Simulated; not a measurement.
**Ligand redistribution between two centres**

Start structure (CH₄Cl₃F₃Si₂, closed shell), relaxed at PBE0-D4/def2-TZVP:

Si1  (-1.377, -0.648, -2.340)
H2  (-0.545, -1.735, -1.815)
Cl3  (-1.572, -0.856, -4.351)
Cl4  (-3.212, -0.684, -1.479)
Cl5  (-0.486, 1.144, -1.955)
Si6  (0.838, -0.462, 1.305)
C7  (0.975, 1.312, 1.714)
F8  (1.286, -1.379, 2.510)
F9  (1.730, -0.863, 0.065)
F10  (-0.646, -0.875, 0.944)
H11  (0.652, 1.922, 0.869)
H12  (2.008, 1.570, 1.955)
H13  (0.350, 1.553, 2.576)
(Å)

The step: CH₃F₃Si ([CH3][Si]([F])([F])[F]) + SiHCl₃ ([Cl][SiH]([Cl])[Cl]) → CH₃Cl₃Si ([CH3][Si]([Cl])([Cl])[Cl]) + SiHF₃ ([F][SiH]([F])[F]); bonds formed: Si1–C7, H2–Si6; bonds broken: Si1–H2, Si6–C7. Program: an electronic-structure code. Basis: def2-TZVPP and def2-QZVPP. Cores are frozen in the correlated methods. Extrapolation: Hartree–Fock as exp(−7.88 √X), correlation as X^−2.97. Energies below are by CCSD(T) at an estimated basis limit (MP2 extrapolated from triple and quadruple zeta, plus CCSD(T) − MP2 in triple zeta).

Question: What are the electronic barrier and the energy of the step, from the start structure to the end structure? (To be estimated.)

Answer: The calculation gives: Barrier 84.09 kcal/mol; step energy -0.63 kcal/mol (downhill); reverse barrier, their difference, 84.73 kcal/mol. Barrier and step energy count from the start structure, the reverse barrier from the end structure.

The saddle point: One imaginary mode of 771i cm⁻¹.
| pair | start (Å) | saddle (Å) | end (Å) |
| --- | --- | --- | --- |
| Si1–C7 | 5.08 | 2.08 | 1.84 |
| H2–Si6 | 3.64 | 1.72 | 1.46 |
| Si1–H2 | 1.47 | 1.74 | 4.04 |
| Si6–C7 | 1.83 | 2.06 | 4.73 |

Zero-point energy (harmonic, PBE0-D4): ZPE is 38.22 kcal/mol at the start and 38.18 kcal/mol at the saddle, so the barrier goes from 84.09 to 84.06 kcal/mol.

The T1 diagnostic stays at or below 0.012.

Ligand swaps between two centres remove the fluorinated layer in thermal atomic layer etching, and scramble precursors in the gas phase.

Labels in which every atom is bracketed show which atoms are joined, not bond orders.

For scale, one of the runs: CCSD(T)/def2-TZVPP, 390 basis functions, launched by `dft run in.yaml --threads 2 --pin off --events-out ev --progress --plain --max-ram 32768MiB --backend cuda --devices 0, --max-vram 18GiB`. The run took 26 s on 2 CPU threads of an AMD EPYC 7R13 and a share of one NVIDIA H100 (shared host), with 0.95 GiB of host memory at its peak.
